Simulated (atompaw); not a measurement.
**Pseudopotential generation for strontium: PAW (atompaw), LDA (PW92), scalar-relativistic.**

Input for atompaw 4.2.0.5:

```
Sr 38
LDA-PW scalarrelativistic loggrid 1500 logderivrange -5 5 251
5 5 4 0 0 0
5 1 0
4 2 0
0 0 0
c
c
c
v
v
c
c
v
v
c
v
2
2.40 1.80 1.65 2.40
n
n
y
0.3
n
custom polynom2 7 10 vanderbiltortho sinc
3 1 troulliermartins
2.30
2.30
2.30
2.40
2.40
2.40
PWSCFOUT
UPFDX 0.0125d0 UPFXMIN -7.d0 UPFZMESH 38.d0
END
```

Command:

```bash
atompaw < Sr.input > Sr.log
```

Output (summary file):

```
Completed calculations for Sr (AE)

 Exchange-correlation type: LDA, Perdew-Wang correlation

 Radial integration grid is logarithmic
 r0 =   2.2442991E-04 h =   8.5283366E-03   n =      1500 rmax =   8.0000000E+01

 Scalar relativistic calculation

 AEatom converged in  33 iterations
   nz     =  38.00
   delta  =       1.123838896791E-14

 All Electron Orbital energies:
  n  l      occupancy      energy
  1  0      2.0000000E+00 -1.1695767E+03
  2  0      2.0000000E+00 -1.5840023E+02
  3  0      2.0000000E+00 -2.4453025E+01
  4  0      2.0000000E+00 -3.0074656E+00
  5  0      2.0000000E+00 -2.6763830E-01
  2  1      6.0000000E+00 -1.4086950E+02
  3  1      6.0000000E+00 -1.8796785E+01
  4  1      6.0000000E+00 -1.6801745E+00
  5  1      0.0000000E+00 -9.6923641E-02
  3  2      1.0000000E+01 -9.4246644E+00
  4  2      0.0000000E+00 -1.0307224E-01

 Total energy
   Total                    :    -6351.63200864190821

 ---
 Completed calculations for Sr (SC)

 Exchange-correlation type: LDA, Perdew-Wang correlation

 Radial integration grid is logarithmic
 r0 =   2.2442991E-04 h =   8.5283366E-03   n =      1500 rmax =   8.0000000E+01

 Scalar relativistic calculation

 SCatom converged in   3 iterations
   nz     =  38.00
   delta  =       9.335815919454E-17

 Valence Electron Orbital energies:
  n  l      occupancy      energy
   4  0      2.0000000E+00 -3.0074656E+00
   5  0      2.0000000E+00 -2.6763830E-01
   4  1      6.0000000E+00 -1.6801745E+00
   5  1      0.0000000E+00 -9.6923642E-02
   4  2      0.0000000E+00 -1.0307224E-01

 Total energy
   Total                    :    -6351.63200864254941
   Valence                  :     -252.64958695432927

 PAW parameters:
       lmax =            2
         rc =    2.4031724489366715
        irc =         1089
   rc_shape =    1.8136189266974083
    rc_vloc =    1.6511968403106960
    rc_core =    2.4031724489366715
   Vloc: Norm-conserving Troullier-Martins with l= 3;e=   1.0000E+00
   Projector type: improved polynomial pseudization + Vanderbilt ortho.
   Sinc^2 compensation charge shape zeroed at   1.8136E+00

 Number of basis functions     6
 No.   n  nodes  l      Energy         Cp coeff         Occ
  1    4    3    0   -0.3007466E+01  0.2486683E+01  0.2000000E+01
  2    5    4    0   -0.2676383E+00  0.3164886E+02  0.2000000E+01
  3    4    2    1   -0.1680175E+01  0.9094346E+00  0.6000000E+01
  4    5    3    1   -0.9692364E-01  0.5918119E+02  0.0000000E+00
  5    4    1    2   -0.1030722E+00 -0.8987863E+02  0.0000000E+00
  6  999    2    2    0.3000000E+00 -0.1029997E+02  0.0000000E+00

 Eigenvalues of overlap operator (in the basis of projectors):
    1        7.56838378E-01
    2        1.29103433E+00
    3        1.33451531E+00
    4        1.34260872E+02
    5        3.28485421E+04
    6        3.60012793E+04

 Orbital leakage outside PAW augmentation regions
   orb  is_core?  %out_of_sphere
   1 0    T           0.00
   2 0    T           0.00
   3 0    T           0.00
   4 0    F           3.13
   5 0    F          92.36
   2 1    T           0.00
   3 1    T           0.00
   4 1    F           9.13
   5 1    F          97.07
   3 2    T           0.00
   4 2    F          66.48

 Summary of PAW energies
   Total valence energy     :   -252.64963308303328
   Smooth energy            :     12.97871605170280
   One center               :   -265.62834913473608
   Smooth kinetic           :     11.38310024402444
   Vloc energy              :     -9.65115110829333
   Smooth exch-corr         :     -5.87257659091704
   One-center xc            :   -196.51832815141566
```

The run took about 5 s on one core of a shared server CPU.
